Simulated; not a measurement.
Ar III, configuration [He] 2s2 2p5 3s2 3p4 4p1 (not the ground configuration). Method: scalar-relativistic Kohn-Sham, SOGGA, spin-polarised, spherical densities, finite nucleus; open shells are filled with parallel spins first; Fermi nuclear charge, rms radius 3.4274 fm; computed with a radial shooting solver on a logarithmic mesh with Libxc functionals.

X-ray form factor f0, the Fourier transform of the density (f0(0) = 16):

sin(theta)/lambda (1/angstrom)  f0 (electrons)
0.05                                    15.518
0.1                                     14.396
0.15                                    13.143
0.2                                     11.961
0.25                                    10.851
0.3                                      9.821
0.4                                      8.143
0.5                                      7.031
0.6                                      6.299
0.8                                      5.228
1                                        4.245
1.25                                     3.174
1.5                                      2.405
2                                        1.616

Time and hardware: the calculation behind this took 0.15 s (wall time) on one thread (processor not recorded).
